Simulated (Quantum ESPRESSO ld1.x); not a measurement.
At3+, configuration [Hg] 6p2 (the NIST ground configuration). Method: Dirac Kohn-Sham, PW91, spin-unpolarised, spherical densities, point nucleus; open shells fill j = l - 1/2 first; computed with ld1.x of Quantum ESPRESSO 7.5.

Normalised radial functions P(r) = r R(r) (large component), r in bohr:

r	5d3/2	6p1/2
0.0007938	0.0000	0.0046
0.001252	0.0001	0.0072
0.00196	0.0002	0.0113
0.003068	0.0005	0.0184
0.004802	0.0014	0.0304
0.007517	0.0041	0.0502
0.01186	0.0122	0.0809
0.01856	0.0345	0.1169
0.02905	0.0901	0.1349
0.04547	0.2030	0.0832
0.07117	0.3525	-0.0695
0.1123	0.3614	-0.1887
0.1758	-0.0335	0.0002
0.2751	-0.5455	0.2680
0.4306	-0.2383	-0.0433
0.6739	0.7530	-0.4138
1.063	1.0592	0.1271
1.664	0.5341	0.7733
2.605	0.1086	0.6103
4.077	0.0065	0.1620
6.381	0.0001	0.0098

5d3/2: eigenvalue -70.799 eV, 2 radial nodes at r = 0.171, 0.483 bohr, <r> = 1.10 bohr, 90 % of the charge inside 1.62 bohr. 6p1/2: eigenvalue -34.841 eV, 4 radial nodes at r = 0.0596, 0.176, 0.416, 0.992 bohr, <r> = 2.11 bohr, 90 % of the charge inside 3.04 bohr.

The run behind this needed 0.94 s on one thread (processor not recorded).
